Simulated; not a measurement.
`O[SiH](F)C[SiH3]` + `N[SiH2]F` → `O[SiH](F)N[SiH2]F` + `C[SiH3]`  (ligand exchange at the Si–C bond)

Program: an electronic-structure code. Geometries: PBE0-D4/def2-TZVP. ΔE: electronic, gas phase. CCSD(T)/CBS is the MP2 limit (def2-TZVPP, def2-QZVPP) plus CCSD(T) − MP2 in def2-TZVPP, frozen cores. This one scheme is used for every species. DFT in def2-TZVPP. One conformer a species, not always the lowest.

Task: Is it downhill or uphill in electronic energy at CCSD(T)/CBS, and by how much? (Estimate.)

Result: Computed: Downhill: ΔE = -66.6 kJ/mol.

Task: What do these levels give: PBE-D4, PBE0-D4, ωB97M-V, B2PLYP, PBE, MP2/def2-TZVPP, SCS-MP2/def2-TZVPP, CCSD/def2-TZVPP, CCSD(T)/def2-TZVPP, HF/def2-QZVPP, HF/CBS(def2), MP2/CBS(def2)? (Estimate.)

Result: the program gave: PBE-D4 -58.7, PBE0-D4 -61.8, ωB97M-V -64.3, B2PLYP -67.9, PBE -58.8, MP2/def2-TZVPP -67.1, SCS-MP2/def2-TZVPP -68.9, CCSD/def2-TZVPP -68.5, CCSD(T)/def2-TZVPP -67.3, HF/def2-QZVPP -77.8, HF/CBS(def2) -77.9, MP2/CBS(def2) -66.3 kJ/mol.

Largest T1 diagnostic among the species: 0.012.

In def2-TZVPP, CCSD(T) changes the Hartree–Fock value by +9.4 kJ/mol (the triples alone add +1.2 kJ/mol) and MP2 changes it by +9.7 kJ/mol. From PBE to PBE0 (25 % exact exchange), in def2-TZVPP and without D4, ΔE moves by −3.1 kJ/mol.

Wall times of runs on species here (7 to 12 atoms): PBE-D4/def2-TZVPP single point (4 runs), 0.75 to 4.1 s each on 2 to 4 threads, plus one NVIDIA H100 GPU for one of the runs; PBE0-D4/def2-TZVP vibrational analysis (2 runs), 18 to 43 s each on 2 to 4 threads. They ran on various AMD EPYC and Arm Neoverse processors (where recorded). Some hosts and some GPUs were shared with other jobs. The program was a development build.
